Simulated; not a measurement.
Reaction (formal exchange of groups at the Se–C bond): `C[Se]CF` + `[F][GaH][F]` → `C[Se][Ga]([F])[F]` + `CF`

Gas-phase electronic energies from the program, PBE0-D4/def2-TZVP geometries. CBS: MP2 limit from def2 TZ/QZ plus the TZ coupled-cluster correction, frozen cores. This one scheme is used for every species. Functionals use def2-TZVPP. For Ga, Se outer-core shells are correlated without core-valence functions, which leaves a few kJ/mol of doubt a bond. Scalar relativity is left out up to krypton. Each species was taken in one conformer, which may not be the lowest.

```tsv
level	ΔE (kJ/mol)
r2SCAN0-D4	-131.5
r2SCANh	-128.7
CCSD/def2-SVP	-138.3
SCS-MP2/def2-QZVPP	-129.2
```

(1) What does CCSD(T)/CBS give? (Best estimate.)

Largest T1 diagnostic among the species: 0.015.

Results:

(1) The program gave: -130.5 kJ/mol. The listed levels differ from it by -1.0, 1.8, -7.8, 1.3 kJ/mol.

Leaving LDA and LC-ωPBE aside and taking each functional with its dispersion term where it has one, the values, not all of them listed here, spread over 17.3 kJ/mol, from BHLYP-D4 to revPBE-D4. LDA lies +8.2 kJ/mol from PBE without D4. From BLYP to BHLYP (50 % exact exchange), in def2-TZVPP and without D4, ΔE moves by −10.0 kJ/mol. At CCSD(T), def2-SVP lies −6.7 kJ/mol from the extrapolated value and def2-TZVPP +2.4 kJ/mol.

CCSD(T)/CBS has its own doubt, a few kJ/mol and more with outer-core shells, so smaller differences from it don't rank the levels.

Wall-clock times of runs on species here (4 to 9 atoms): revPBE-D4/def2-TZVPP single point (4 runs), 0.55 to 2.6 s each; CCSD(T)/def2-TZVPP single point (4 runs), 1.5 s to 5 min each. They ran on 2 to 4 threads of Arm Neoverse V1 or Arm Neoverse V2 (where recorded). Some hosts were shared, and the program was a development build.
